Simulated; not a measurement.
Task: These are the eigenvalues of the occupied orbitals of an atom or ion with whole-number occupations (hartree). Method: Dirac Kohn-Sham, PBE, spin-unpolarised, spherical densities, finite nucleus; Fermi nuclear charge, rms radius of each element as measured or else 0.836 A^(1/3) + 0.57 fm; computed with a radial shooting solver on a logarithmic mesh with Libxc functionals.

| orbital | eigenvalue |
|---|---|
| 1s1/2 | -4965.589 |
| 2s1/2 | -950.7825 |
| 2p1/2 | -920.1643 |
| 2p3/2 | -726.6488 |
| 3s1/2 | -245.1250 |
| 3p1/2 | -230.8440 |
| 3p3/2 | -185.5211 |
| 3d3/2 | -162.9132 |
| 3d5/2 | -154.0703 |
| 4s1/2 | -65.03276 |
| 4p1/2 | -58.40860 |
| 4p3/2 | -46.22027 |
| 4d3/2 | -35.70838 |
| 4d5/2 | -33.52050 |
| 4f5/2 | -19.67209 |
| 4f7/2 | -19.07253 |
| 5s1/2 | -15.17667 |
| 5p1/2 | -12.47255 |
| 5p3/2 | -9.37873 |
| 5d3/2 | -5.40989 |
| 5d5/2 | -4.95040 |
| 6s1/2 | -2.57020 |
| 6p1/2 | -1.77600 |
| 6p3/2 | -1.29996 |
| 5f5/2 | -0.69367 |
| 5f7/2 | -0.63417 |

Which element is it, and in what charge state? The configuration may be excited. Open shells, if any, fill j = l - 1/2 first.

Result: Z = 98, californium, charge +2: Cf2+ in [Rn] 5f10. The list shows which subshells hold electrons but not how many an open one holds; the 1s level, -4965.6 hartree, gives Z - s = 99.7 by -(Z - s)^2/2, which with screening and relativity narrows Z to a few neighbours, and the depths of the outer levels then fix element, charge and occupations together.

Timing: the calculation behind this took 0.24 s of wall time on one thread (processor not recorded).
